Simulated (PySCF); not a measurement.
## Computed structure and properties of Cm(NH2)3

System: Cm(NH2)3 (octet; a saddle point, relaxed within its symmetry); start: template (D3h). Method: PySCF 2.14.0, UKS PBE0, Cm Stuttgart RSC 1997 with ECP60, N def2-SVP, H def2-SVP; non-relativistic Hamiltonian with scalar-relativistic core potentials where named; density fitting; no spin-orbit coupling.

Input of the relaxation:

```python
mol = gto.M(atom='''
Cm     0.00000     0.00000    -0.00000
N      2.31481    -0.00001    -0.00000
H      2.90478    -0.00002     0.83000
H      2.90478    -0.00002    -0.83000
N     -1.15740     2.00469    -0.00000
H     -1.45238     2.51562     0.83000
H     -1.45238     2.51562    -0.83000
N     -1.15742    -2.00468     0.00000
H     -1.45240    -2.51561     0.83000
H     -1.45240    -2.51561    -0.83000''',
    basis={'Cm': 'Stuttgart RSC 1997', 'N': 'def2-SVP', 'H': 'def2-SVP'},
    ecp={'Cm': 'Stuttgart RSC 1997'},
    charge=0, spin=7)
mf = dft.UKS(mol, xc='PBE0')
mf.grids.atom_grid = (50, 194)  # f atoms: unpruned, at least (60, 302)
mf = mf.density_fit()  # fitting sets: Cm AutoAux, N def2-universal-JKFIT, H def2-universal-JKFIT
mf.conv_tol = 1e-08; mf.max_cycle = 55
mf.kernel(dm0)  # dm0: converged density of the start geometry
# quasi-Newton relaxation in Cartesian coordinates to a largest gradient under 0.00045 Eh/bohr, steps kept in the point group
```

Run from Python with OMP_NUM_THREADS=4; the lines above give its settings. Where DIIS fails, smearing, a level shift and second-order steps follow.
It took 73 s on 4 threads of Arm Neoverse N1, with other jobs on the host, from the converged density of the start.

Course of the relaxation:

```
step  energy above end (eV)  largest force component within the symmetry (eV/Å)
   0                 0.1291                                               1.315
   1                 0.0166                                               0.436
   2                 0.0002                                               0.074
   3                 0.0000                                               0.007
   4                 0.0000                                               0.001
```

Relaxed geometry (D3h):

```xyz
10

Cm    0.0000    0.0000    0.0000
N     2.2456    0.0000    0.0000
H     2.8663    0.0000    0.8098
H     2.8663    0.0000   -0.8098
N    -1.1228    1.9448    0.0000
H    -1.4331    2.4823    0.8098
H    -1.4331    2.4823   -0.8098
N    -1.1228   -1.9448    0.0000
H    -1.4332   -2.4823    0.8098
H    -1.4332   -2.4823   -0.8098
```

```json
{"contact": "Cm1–N2 (NH2)", "Å": "2.246"}
{"contact": "Cm1–N5 (NH2)", "Å": "2.246"}
{"contact": "Cm1–N8 (NH2)", "Å": "2.246"}
```

On the finer grid (75, 302):

```yaml
HOMO: -5.43 eV
LUMO: -2.09 eV
Dipole_about_the_centre_of_mass: 0.00 D
Spin_squared: 15.761
Set_of_Mulliken_populations_of_Cm1_outside_the_core_potential: s 4.32, p 12.12, d 11.27, f 7.43
D3_BJ_dispersion_energy_not_in_the_energies: -0.150 eV
```

```json
{"atom": "Cm1", "Mulliken (e)": "0.87", "Löwdin (e)": "-0.11", "spin (e)": "7.01"}
{"atom": "N2", "Mulliken (e)": "-0.54", "Löwdin (e)": "-0.13", "spin (e)": "0.00"}
{"atom": "H3", "Mulliken (e)": "0.13", "Löwdin (e)": "0.08", "spin (e)": "0.00"}
{"atom": "H4", "Mulliken (e)": "0.13", "Löwdin (e)": "0.08", "spin (e)": "0.00"}
{"atom": "N5", "Mulliken (e)": "-0.54", "Löwdin (e)": "-0.13", "spin (e)": "0.00"}
{"atom": "H6", "Mulliken (e)": "0.13", "Löwdin (e)": "0.08", "spin (e)": "0.00"}
{"atom": "H7", "Mulliken (e)": "0.13", "Löwdin (e)": "0.08", "spin (e)": "0.00"}
{"atom": "N8", "Mulliken (e)": "-0.54", "Löwdin (e)": "-0.13", "spin (e)": "0.00"}
{"atom": "H9", "Mulliken (e)": "0.13", "Löwdin (e)": "0.08", "spin (e)": "0.00"}
{"atom": "H10", "Mulliken (e)": "0.13", "Löwdin (e)": "0.08", "spin (e)": "0.00"}
```

On the grid (50, 194), as all that follows. Harmonic modes: 4 unstable, so a saddle point once the symmetry is let go (counted below −25 cm⁻¹); lowest -404 cm⁻¹ (negative: unstable), highest 3614 cm⁻¹, zero-point energy 1.838 eV.

Taking off one NH2 (charge -1, singlet; the rest: octet) in vacuum, both parts rigid, costs 10.06 eV; the small basis without counterpoise inflates it. Most of it is the attraction of opposite charges; other ways to part are cheaper, and one spin state was tried for the rest.

Rigid scan of NH2 along the line from its metal:

```json
{"distance to N2 (Å)": "1.95", "energy (eV)": "0.908"}
{"distance to N2 (Å)": "2.05", "energy (eV)": "0.352"}
{"distance to N2 (Å)": "2.15", "energy (eV)": "0.077"}
{"distance to N2 (Å)": "2.25", "energy (eV)": "0.000"}
{"distance to N2 (Å)": "2.35", "energy (eV)": "0.060"}
{"distance to N2 (Å)": "2.45", "energy (eV)": "0.213"}
{"distance to N2 (Å)": "2.65", "energy (eV)": "0.676"}
{"distance to N2 (Å)": "2.95", "energy (eV)": "1.514"}
{"distance to N2 (Å)": "3.35", "energy (eV)": "2.587"}
{"distance to N2 (Å)": "3.85", "energy (eV)": "2.769"}
```

One start shape was tried, so this needn't be the lowest isomer.

Open shells may have lower solutions than the one found. No other spin state of this charge was computed.
